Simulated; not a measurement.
Values are calculated unless marked as measured or tabulated.
All-electron atom: Bh+ in [Hg] 5f14 6p5.5 6d4 7s2 6f0.5 (fractional occupations, a model configuration).

Level of theory: Dirac Kohn-Sham, PBEsol, spin-unpolarised, spherical densities, finite nucleus; open shells fill j = l - 1/2 first; Fermi nuclear charge, rms radius 5.97 fm (estimated from 0.836 A^(1/3) + 0.57 fm) (a radial shooting solver on a logarithmic mesh with Libxc functionals).

Energy parts (eV):
| part | energy |
|---|---|
| total | -1136949.58 |
| kinetic | 1546680.07 |
| electron-nucleus | -3077101.15 |
| Hartree | 410631.12 |
| exchange-correlation | -17159.61 |

Orbitals (lengths in bohr, moments of r in powers of bohr; <r^-3> diverges for s and p1/2; r(max) is where P^2 peaks):
| orbital | occ. | eigenvalue (eV) | r(max) | <r^-3> |
|---|---|---|---|---|
| 1s1/2 | 2 | -169209.1 | 0.005948 | - |
| 2s1/2 | 2 | -33636.96 | 0.03780 | - |
| 2p1/2 | 2 | -32699.78 | 0.02539 | - |
| 2p3/2 | 4 | -24313.69 | 0.03652 | 62070 |
| 3s1/2 | 2 | -8897.582 | 0.1081 | - |
| 3p1/2 | 2 | -8446.414 | 0.09877 | - |
| 3p3/2 | 4 | -6440.395 | 0.1205 | 16490 |
| 3d3/2 | 4 | -5731.731 | 0.09141 | 2979 |
| 3d5/2 | 6 | -5369.495 | 0.09685 | 2063 |
| 4s1/2 | 2 | -2477.205 | 0.2394 | - |
| 4p1/2 | 2 | -2260.361 | 0.2338 | - |
| 4p3/2 | 4 | -1699.542 | 0.2740 | 4723 |
| 4d3/2 | 4 | -1359.951 | 0.2601 | 827.1 |
| 4d5/2 | 6 | -1265.107 | 0.2708 | 553.3 |
| 4f5/2 | 6 | -818.0467 | 0.2229 | 148.0 |
| 4f7/2 | 8 | -790.7038 | 0.2275 | 135.2 |
| 5s1/2 | 2 | -617.1952 | 0.4803 | - |
| 5p1/2 | 2 | -523.1042 | 0.4866 | - |
| 5p3/2 | 4 | -368.6299 | 0.5641 | 1292 |
| 5d3/2 | 4 | -231.2764 | 0.5883 | 199.9 |
| 5d5/2 | 6 | -208.9044 | 0.6113 | 130.7 |
| 6s1/2 | 2 | -110.3098 | 0.9777 | - |
| 6p1/2 | 2 | -79.1386 | 1.039 | - |
| 5f5/2 | 6 | -51.5415 | 0.6807 | 23.14 |
| 6p3/2 | 3.5 | -51.1075 | 1.243 | 217.5 |
| 5f7/2 | 8 | -47.4424 | 0.6948 | 20.62 |
| 7s1/2 | 2 | -17.6309 | 2.325 | - |
| 6d3/2 | 4 | -17.4834 | 1.566 | 18.54 |
| 6d5/2 | 0 | -15.4966 | 1.662 | 11.29 |
| 6f5/2 | 0.5 | -2.0393 | 9.389 | 0.01346 |
| 6f7/2 | 0 | -2.0373 | 9.403 | 0.01304 |

The highest occupied level is 6f5/2 at -2.039 eV. The configuration is held as typed, so some empty levels lie below it. The electron density at the nucleus is 2.241e+07 e/bohr^3. The density falls to 0.001 e/bohr^3 at r = 4.25 bohr.

Time and hardware: the run behind this took 0.22 s of wall time on one thread (processor not recorded).
